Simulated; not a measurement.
Consider the redistribution: `N[SiH2][SeH]` + `CC1(F)[SiH2]S1` → `N[SiH](F)[SeH]` + `CC1[SiH2]S1`.

Gas-phase electronic energies from the program, PBE0-D4/def2-TZVP geometries. CCSD(T)/CBS adds triple-zeta CCSD(T) − MP2 to the extrapolated MP2 energy (def2 sets, frozen cores). DFT in def2-TZVPP. B3LYP here is the variant with VWN-RPA as its local correlation; programs differ in this. For Se outer-core shells are correlated without core-valence functions, which leaves a few kJ/mol of doubt a bond. Scalar relativity is left out up to krypton. Each species was taken in one conformer, which may not be the lowest.

```json
{"level": "PBE-D4", "ΔE (kJ/mol)": "-208.2", "difference from CCSD(T)/CBS": "26.5"}
{"level": "r2SCAN-D4", "ΔE (kJ/mol)": "-222.3", "difference from CCSD(T)/CBS": "12.4"}
{"level": "PBE0-D4", "ΔE (kJ/mol)": "-219.6", "difference from CCSD(T)/CBS": "15.1"}
{"level": "B3LYP-D4", "ΔE (kJ/mol)": "-222.3", "difference from CCSD(T)/CBS": "12.4"}
{"level": "ωB97M-V", "ΔE (kJ/mol)": "-226.2", "difference from CCSD(T)/CBS": "8.5"}
{"level": "PBE", "ΔE (kJ/mol)": "-207.6", "difference from CCSD(T)/CBS": "27.1"}
{"level": "PBE0", "ΔE (kJ/mol)": "-219.2", "difference from CCSD(T)/CBS": "15.5"}
{"level": "MP2/def2-TZVPP", "ΔE (kJ/mol)": "-242.8", "difference from CCSD(T)/CBS": "-8.1"}
{"level": "SCS-MP2/def2-TZVPP", "ΔE (kJ/mol)": "-238.1", "difference from CCSD(T)/CBS": "-3.4"}
{"level": "CCSD/def2-TZVPP", "ΔE (kJ/mol)": "-234.9", "difference from CCSD(T)/CBS": "-0.2"}
{"level": "CCSD(T)/def2-TZVPP", "ΔE (kJ/mol)": "-231.6", "difference from CCSD(T)/CBS": "3.1"}
{"level": "HF/def2-QZVPP", "ΔE (kJ/mol)": "-241.0", "difference from CCSD(T)/CBS": "-6.3"}
{"level": "MP2/def2-QZVPP", "ΔE (kJ/mol)": "-245.3", "difference from CCSD(T)/CBS": "-10.6"}
{"level": "SCS-MP2/def2-QZVPP", "ΔE (kJ/mol)": "-240.8", "difference from CCSD(T)/CBS": "-6.1"}
{"level": "HF/CBS(def2)", "ΔE (kJ/mol)": "-241.3", "difference from CCSD(T)/CBS": "-6.6"}
{"level": "MP2/CBS(def2)", "ΔE (kJ/mol)": "-245.9", "difference from CCSD(T)/CBS": "-11.2"}
{"level": "CCSD(T)/CBS", "ΔE (kJ/mol)": "-234.7", "difference from CCSD(T)/CBS": "0"}
```

Largest T1 diagnostic among the species: 0.013.

From PBE to PBE0 (25 % exact exchange), in def2-TZVPP and without D4, ΔE moves by −11.6 kJ/mol.

CCSD(T)/CBS has its own doubt, a few kJ/mol and more with outer-core shells, so smaller differences from it don't rank the levels.

Wall-clock times of runs on species here (8 to 10 atoms): PBE-D4/def2-TZVPP single point (4 runs), 2.2 to 3.8 s each; B3LYP-D4/def2-TZVPP single point (4 runs), 4.1 to 7 s each; B97M-V/def2-TZVPP single point (3 runs), 7.5 to 14 s each; wB97M-V/def2-TZVPP single point (4 runs), 11 to 17 s each; PBE0-D4/def2-TZVP relaxation (4 runs), 24 to 92 s each; PBE0-D4/def2-TZVP vibrational analysis (3 runs), 99 s to 3.2 min each. They ran on 2 to 4 threads of Arm Neoverse V1 (where recorded). Some hosts were shared, and the program was a development build.
